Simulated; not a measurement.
Hg III, configuration [Kr] 4d10 4f14 5s1 5p6 5d10 5f1 (not the ground configuration).

All-electron calculation, Dirac Kohn-Sham, PBE, spin-unpolarised, spherical densities, point nucleus; open shells are shared between the two j in proportion to 2j + 1. Program: a radial shooting solver on a logarithmic mesh with Libxc functionals.

Energy parts (eV):
total: -534867.17
kinetic: 617307.24
electron-nucleus: -1347259.55
Hartree: 205222.26
exchange-correlation: -10137.11

Orbitals (lengths in bohr, moments of r in powers of bohr):
orbital      occ.  eigenvalue (eV)      <r>       <r^4>   <1/r>
1s1/2           2        -83082.79  0.01658   3.990e-07   97.68
2s1/2           2        -14739.66  0.06923  0.00005782   24.05
2p1/2           2        -14140.63  0.05692  0.00003430   23.99
2p3/2           4        -12192.44  0.06560  0.00005385   19.41
3s1/2           2        -3522.549   0.1801    0.002098   8.822
3p1/2           2        -3253.334   0.1704    0.001827   8.730
3p3/2           4        -2821.795   0.1863    0.002546   7.537
3d3/2           4        -2377.237   0.1621    0.001683   7.435
3d5/2           6        -2284.797   0.1670    0.001859   7.166
4s1/2           2        -800.2582   0.3990     0.04673   3.737
4p1/2           2        -684.9120   0.4011     0.04971   3.626
4p3/2           4        -580.6902   0.4352     0.06850   3.213
4d3/2           4        -392.4644   0.4422     0.08087   3.012
4d5/2           6        -373.0266   0.4533     0.08905   2.918
4f5/2           6        -130.7543   0.4777      0.1515   2.558
4f7/2           8        -126.5456   0.4843      0.1602   2.521
5s1/2           1        -148.9660   0.8967       1.172   1.535
5p1/2           2        -110.6003   0.9625       1.622   1.412
5p3/2           4         -91.8242    1.054       2.345   1.262
5d3/2           4         -39.2679    1.341       7.265  0.9760
5d5/2           6         -37.1093    1.385       8.303  0.9419
5f5/2    0.428571          -6.3608    5.249        1578  0.2281
5f7/2    0.571429          -6.3530    5.263        1590  0.2272

The highest occupied level is 5f7/2 at -6.353 eV. The density falls to 0.001 e/bohr^3 at r = 4.04 bohr. Summed over all electrons, <r^2> = 69.79 bohr^2, which gives a Langevin (diamagnetic) susceptibility term of -55.3 x 10^-6 cm^3/mol.

The run behind this took 0.27 s (wall time) on one thread (processor not recorded).
